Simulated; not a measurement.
Calculated with an electronic-structure code (gas phase, PBE0-D4/def2-TZVP geometries, no zero-point term in ΔE). CCSD(T)/CBS is the MP2 limit (def2-TZVPP, def2-QZVPP) plus CCSD(T) − MP2 in def2-TZVPP, frozen cores. This one scheme is used for every species. Functionals use def2-TZVPP. For Ga outer-core shells are correlated without core-valence functions, which leaves a few kJ/mol of doubt a bond. Scalar relativity is left out up to krypton. Each species was taken in one conformer, which may not be the lowest.

`C[CH](C)[Ga]([OH])[SH]` + `[OH][AlH][OH]` → `C[CH](C)[Al]([OH])[OH]` + `[OH][GaH][SH]`  (formal exchange of groups at a C–Ga bond)

`C[CH](C)[Ga]([OH])[SH]`:

Cartesian coordinates in Å:
```
C 1.761 0.237 0.240
C 0.274 0.348 0.557
C -0.303 1.692 0.127
Ga -0.739 -1.170 -0.205
O -2.452 -1.096 -0.729
S 0.108 -3.178 -0.519
H 2.186 -0.713 0.576
H 2.323 1.040 0.730
H 1.953 0.319 -0.834
H 0.145 0.248 1.642
H 0.240 2.517 0.600
H -1.356 1.799 0.401
H -0.227 1.838 -0.955
H -2.857 -0.232 -0.630
H -1.055 -3.648 -1.001
```

`[OH][AlH][OH]`:

Cartesian coordinates in Å:
```
O -0.829 0.763 -1.005
Al -0.346 0.072 0.462
O 1.079 -0.815 0.670
H -0.359 0.721 -1.835
H -1.276 0.268 1.706
H 1.731 -1.008 0.001
```

`C[CH](C)[Al]([OH])[OH]`:

Cartesian coordinates in Å:
```
C -1.647 0.065 -0.621
C -0.428 -0.520 0.092
C 0.289 -1.554 -0.777
Al 0.779 0.856 0.779
O 0.141 2.384 1.160
O 2.418 0.468 0.995
H -2.184 0.786 0.001
H -2.353 -0.725 -0.904
H -1.362 0.583 -1.542
H -0.790 -1.041 0.991
H 0.659 -1.108 -1.706
H -0.390 -2.366 -1.062
H 1.148 -1.998 -0.269
H 0.632 3.119 1.520
H 3.089 1.052 1.342
```

`[OH][GaH][SH]`:

```xyz
6

O    -0.137    1.219    0.682
Ga    0.542   -0.226   -0.118
S    -1.005   -1.564   -0.895
H     0.523    1.821    1.032
H     2.069   -0.490   -0.239
H    -1.993   -0.761   -0.461
```

```tsv
species	PBE-D4 energy (Eh)
`C[CH](C)[Ga]([OH])[SH]`	-2517.47379
`[OH][AlH][OH]`	-394.57118
`C[CH](C)[Al]([OH])[OH]`	-512.40009
`[OH][GaH][SH]`	-2399.64501
```

Work out ΔE.

ΔE = (-512.40009) + (-2399.64501) − (-2517.47379) − (-394.57118) = -0.00013 Eh = -0.3 kJ/mol. CCSD(T)/CBS gives +7.7 kJ/mol.

Largest T1 diagnostic among the species: 0.014.

The D4 term adds +4.1 kJ/mol with B3LYP and +2.4 kJ/mol with PBE0; it sums over pairs of atoms, weighted by their polarisabilities, and B3LYP, whose exchange is more repulsive, gets the larger term. In def2-TZVPP, CCSD(T) changes the Hartree–Fock value by +8.1 kJ/mol (the triples alone add +1.3 kJ/mol) and MP2 changes it by +11.2 kJ/mol.

B3LYP here is the variant with VWN-RPA as its local correlation; programs differ in this.

Wall times of runs on species here (6 to 15 atoms): PBE0-D4/def2-TZVPP single point (4 runs), 0.45 to 14 s each on 2 to 4 threads, plus one NVIDIA H100 GPU for 2 of the runs; PBE-D4/def2-TZVPP single point (4 runs), 0.45 to 16 s each on 2 to 4 threads, plus one NVIDIA H100 GPU for 2 of the runs; MP2/def2-QZVPP single point (3 runs), 10 to 21 s each on 2 threads, plus one NVIDIA H100 GPU for 2 of the runs; CCSD(T)/def2-QZVPP single point, 23 s on 4 threads; PBE0-D4/def2-TZVP vibrational analysis (2 runs), 11 to 51 s each on 2 to 4 threads; PBE0-D4/def2-TZVP relaxation (4 runs), 2.6 to 91 s each on 2 to 4 threads, plus one NVIDIA H100 GPU for 2 of the runs. They ran on AMD EPYC 7R13 or Intel Xeon 6975P-C (where recorded). Some hosts and some GPUs were shared, and the program was a development build.
